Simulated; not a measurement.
Geometry optimisation, RKS PBE-D4/6-31G* in the program.

The input (input.yaml):

```yaml
crystal:
  periodic: [false, false, false]
  atoms:
    - { symbol: B, position_ang: [0.016675, -0.27107, -0.104654] }
    - { symbol: H, position_ang: [-0.043285, -0.546276, 1.068048] }
    - { symbol: C, position_ang: [1.395625, -0.064802, -0.827306] }
    - { symbol: H, position_ang: [1.995801, -0.991647, -0.758928] }
    - { symbol: H, position_ang: [1.27697, 0.191247, -1.892411] }
    - { symbol: H, position_ang: [1.98725, 0.728411, -0.337229] }
    - { symbol: O, position_ang: [-1.137842, -0.281978, -0.836478] }
    - { symbol: H, position_ang: [-1.9177, -0.44658, -0.273067] }
    - { symbol: F, position_ang: [-0.017234, 1.995798, 1.005944] }
    - { symbol: H, position_ang: [0.11054, 1.242296, 1.549181] }
basis:
  gaussian: { orbitals: "6-31G*" }
hamiltonian:
  xc: pbe
  dispersion: d4
relax:
  f_tol: 0.03
  max_steps: 50
```

Run as:

```bash
$ dft run input.yaml --threads 1 --pin off --max-ram 2048MiB --backend cpu --events-out ev --progress --plain --runs-dir out
```

Problem. Where does it end, and by what steps?

Solution. The forces met the threshold. After 13 steps the energy has fallen by 0.028 eV; F9 moved furthest, 0.25 Å.

```csv
step,energy less start (eV),largest force component (eV/Å),accepted
0,0.0000,0.559,yes
1,-0.0154,0.488,yes
2,-0.0173,0.412,yes
3,-0.0218,0.419,yes
4,-0.0246,0.234,yes
5,-0.0233,0.179,no
6,-0.0260,0.030,yes
7,-0.0268,0.031,yes
8,-0.0274,0.065,yes
9,-0.0280,0.078,yes
10,-0.0282,0.042,yes
11,-0.0282,0.061,yes
12,-0.0284,0.036,yes
13,-0.0285,0.014,yes
```

```xyz
10
Properties=species:S:1:pos:R:3
B 0.002 -0.286 -0.152
H -0.070 -0.504 1.058
C 1.384 -0.084 -0.854
H 2.086 -0.902 -0.608
H 1.306 0.002 -1.950
H 1.843 0.843 -0.463
O -1.154 -0.289 -0.877
H -1.939 -0.415 -0.310
F 0.093 2.048 1.229
H 0.116 1.143 1.519
```

Run time: 32 s on 1 thread of Arm Neoverse V2, on a shared host, peak memory 0.15 GiB.
